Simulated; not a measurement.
Results of a calculation; reference values are marked as such.
Tl2+, configuration [Xe] 4f14 5d10 6s0.75 5f0.25 (fractional occupations, a model configuration). Level of theory: scalar-relativistic Kohn-Sham, r2SCAN, spin-polarised, spherical densities, finite nucleus; open shells are filled with parallel spins first (spin-orbit coupling, left out, can overturn this in heavy ions); meta-GGA in the generalised Kohn-Sham scheme; Fermi nuclear charge, rms radius 5.4759 fm (a radial shooting solver on a logarithmic mesh with Libxc functionals).

Normalised radial functions P(r) = r R(r), r in bohr:

r         4f down    5d up  5d down
0.001014   0.0000   0.0000   0.0000
0.001419   0.0000   0.0000   0.0000
0.00197    0.0000   0.0001   0.0001
0.002757   0.0000   0.0001   0.0002
0.003827   0.0000   0.0004   0.0004
0.005355   0.0000   0.0009   0.0009
0.007433   0.0001   0.0021   0.0021
0.0104     0.0002   0.0050   0.0051
0.01444    0.0006   0.0116   0.0117
0.02021    0.0020   0.0261   0.0264
0.02805    0.0064   0.0549   0.0555
0.03925    0.0194   0.1087   0.1098
0.05449    0.0539   0.1893   0.1912
0.07625    0.1406   0.2824   0.2852
0.1058     0.3202   0.3200   0.3231
0.1481     0.6416   0.2003   0.2022
0.2056     1.0578  -0.1063  -0.1074
0.2877     1.4231  -0.4273  -0.4316
0.3994     1.4882  -0.4048  -0.4086
0.5589     1.1754   0.0823   0.0835
0.7759     0.6919   0.6807   0.6878
1.086      0.2844   0.9566   0.9648
1.507      0.0793   0.8028   0.8030
2.109      0.0126   0.4570   0.4474
2.928      0.0010   0.1768   0.1678
4.097      0.0000   0.0387   0.0357
5.687      0.0000   0.0043   0.0038
7.958      0.0000   0.0002   0.0001
11.05      0.0000   0.0000   0.0000
15.46      0.0000   0.0000   0.0000
21.46      0.0000   0.0000   0.0000

4f down: eigenvalue -134.77 eV, 0 radial nodes, <r> = 0.468 bohr, 90 % of the charge inside 0.745 bohr. 5d up: eigenvalue -35.341 eV, 2 radial nodes at r = 0.186, 0.535 bohr, <r> = 1.36 bohr, 90 % of the charge inside 2.07 bohr. 5d down: eigenvalue -34.991 eV, 2 radial nodes at r = 0.186, 0.535 bohr, <r> = 1.34 bohr, 90 % of the charge inside 2.04 bohr.

Time and hardware: the run behind this needed 0.33 s of wall time on one thread (processor not recorded).
